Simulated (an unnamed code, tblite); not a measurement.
Two members of one family (Tetraazaporphyrin complexes), computed with the unnamed code in the gas phase; def2 core potentials for Rh, no spin–orbit coupling. Binding counts from free atoms in the multiplicity of their measured ground term, without zero-point energy. Singlets are spin-restricted. Sets without diffuse functions give affinities that are too small. Names give formal oxidation states. A dash marks a value that wasn't run or was left out as unsound. The structures are stationary points that may keep the symmetry of their start. Remarks come from the PBE and PBE0 runs and from stability tests at other levels; not every state was tested. HOMO above LUMO (over both spins in singlets and doublets, within one spin in higher multiplets; at PBE or PBE0), or a gap under 0.15 eV within one spin, warns that the state may not be the lowest or that an electron is smeared out.

First: Ca tetraazaporphyrin (singlet, charge 0, PBE-D4/def2-SVP geometry).

```
atom   x (Å)   y (Å)   z (Å)
  C1  -1.964  -2.174  -3.027
  C2  -1.808  -3.172  -2.100
  C3  -1.373  -2.531  -0.855
  N4  -0.984  -3.225   0.224
  C5  -0.361  -2.691   1.285
  C6   0.283  -3.504   2.323
  C7   0.955  -2.636   3.144
  C8   0.727  -1.288   2.615
  N9   1.358  -0.202   3.087
 C10   1.359   0.996   2.486
 C11   2.263   2.083   2.878
 C12   2.107   3.081   1.952
 C13   1.106   2.612   0.987
 N14   0.814   3.277  -0.140
 C15   0.092   2.773  -1.151
 C16   0.010   3.415  -2.468
 C17  -0.662   2.547  -3.290
 C18  -0.996   1.369  -2.481
 N19  -1.527   0.254  -3.003
 C20  -1.626  -0.914  -2.354
 N21  -1.331  -1.168  -1.035
 N22  -0.573   1.570  -1.187
 N23   0.641   1.378   1.377
 N24  -0.116  -1.360   1.530
 H25  -2.231  -2.249  -4.087
 H26  -1.917  -4.256  -2.226
 H27   0.247  -4.599   2.355
 H28   1.596  -2.856   4.006
 H29   2.953   2.030   3.729
 H30   2.639   4.035   1.867
 H31   0.466   4.381  -2.708
 H32  -0.884   2.639  -4.359
Ca33  -1.261   0.384   0.625
```

| level | HOMO (eV) | LUMO (eV) | gap (eV) | vertical IE (eV) | vertical EA (eV) | binding per atom (eV) |
| --- | --- | --- | --- | --- | --- | --- |
| PBE-D4/def2-SVP | -5.35 | -3.49 | 1.85 | – | – | 5.82 |
| r2SCAN-D4/def2-TZVP | -5.44 | -3.55 | 1.89 | – | – | 5.42 |
| B97M-V/def2-TZVP | -5.31 | -3.44 | 1.87 | 7.01 | 1.74 | 5.39 |
| PBE0-D4/def2-SVP | -5.85 | -2.99 | 2.87 | – | – | 5.60 |
| PBE0-D4/def2-TZVP | -5.83 | -3.02 | 2.81 | 7.05 | 1.88 | 5.49 |

Remarks: gap within one spin near zero at PBE or PBE0 (-1 doublet).

Second: RhCl tetraazaporphyrin (singlet, charge 0, PBE-D4/def2-SVP geometry).

```
atom   x (Å)   y (Å)   z (Å)
  C1  -1.314   3.805   1.307
  C2  -0.303   3.599   2.207
  C3   0.273   2.287   1.921
  N4   1.295   1.754   2.588
  C5   1.808   0.553   2.328
  C6   2.920  -0.042   3.062
  C7   3.171  -1.267   2.501
  C8   2.216  -1.448   1.411
  N9   2.167  -2.522   0.626
 C10   1.287  -2.686  -0.360
 C11   1.220  -3.866  -1.216
 C12   0.209  -3.660  -2.116
 C13  -0.367  -2.348  -1.830
 N14  -1.368  -1.802  -2.515
 C15  -1.895  -0.610  -2.243
 C16  -2.999  -0.008  -2.986
 C17  -3.249   1.216  -2.425
 C18  -2.304   1.390  -1.325
 N19  -2.241   2.474  -0.555
 C20  -1.381   2.625   0.451
 N21  -0.424   1.724   0.871
 N22  -1.522   0.257  -1.236
 N23   0.298  -1.806  -0.748
 N24   1.398  -0.338   1.357
 H25  -1.986   4.664   1.204
 H26   0.052   4.249   3.014
 H27   3.419   0.449   3.905
 H28   3.922  -2.015   2.776
 H29   1.885  -4.730  -1.105
 H30  -0.153  -4.314  -2.916
 H31  -3.497  -0.501  -3.827
 H32  -4.002   1.964  -2.696
Rh33  -0.004  -0.003   0.003
Cl34   1.469   0.958  -1.436
```

Q: What does the change do? Estimate second minus first.

A: 
```tsv
level	Δ HOMO (eV)	Δ LUMO (eV)	Δ gap (eV)	Δ vertical IE (eV)	Δ vertical EA (eV)	Δ binding per atom (eV)
PBE-D4/def2-SVP	-0.33	-0.84	-0.51	–	–	-0.04
r2SCAN-D4/def2-TZVP	-0.49	-0.77	-0.28	–	–	-0.05
B97M-V/def2-TZVP	-0.53	-0.72	-0.19	0.53	0.52	-0.06
PBE0-D4/def2-SVP	-0.56	-0.42	0.15	–	–	-0.07
PBE0-D4/def2-TZVP	-0.54	-0.39	0.15	0.53	0.52	-0.06
```

Metal–donor distances: 4 × N 1.98 Å, 1 × Cl 2.27 Å. The relaxed triplet lies at 0.80 eV (r2SCAN-D4/def2-TZVP) to 0.93 eV (PBE0-D4/def2-TZVP) from the singlet. Remarks: restricted SCF unstable in HF, gap within one spin near zero at PBE or PBE0 (+1 doublet), gap within one spin near zero at PBE or PBE0 (-1 doublet).

Run times: 44 timed runs behind this (inputs of 33 to 34 atoms) took 0.1 to 85 s of wall time each (median 17 s), on 1 to 4 threads of AMD EPYC 7R13, plus one NVIDIA H100 GPU for 36 of the runs. Of these: PBE-D4/def2-SVP single point in the unnamed code (2 runs, 33 to 34 atoms), 2.6 to 11 s each on one NVIDIA H100 GPU, with 2 to 4 threads; PBE0-D4/def2-SVP single point in the unnamed code (2 runs, 33 to 34 atoms), 2.8 to 11 s each on one NVIDIA H100 GPU, with 2 to 4 threads; PBE0-D4/def2-TZVP single point in the unnamed code (8 runs, 33 to 34 atoms), 3.3 to 24 s each on one NVIDIA H100 GPU, with 2 to 4 threads; B97M-V/def2-TZVP single point in the unnamed code (7 runs, 33 to 34 atoms), 6 to 85 s each on one NVIDIA H100 GPU, with 2 to 4 threads; PBE-D4/def2-SVP relaxation in the unnamed code (2 runs, 33 to 34 atoms), 16 to 40 s each on one NVIDIA H100 GPU, with 2 to 4 threads; PBE-D4/def2-TZVP single point in the unnamed code (4 runs, 34 atoms), 18 to 44 s each on one NVIDIA H100 GPU, with 2 threads. This isn't a like-for-like benchmark. The hosts and some GPUs were shared with other jobs. The unnamed code was a development build.
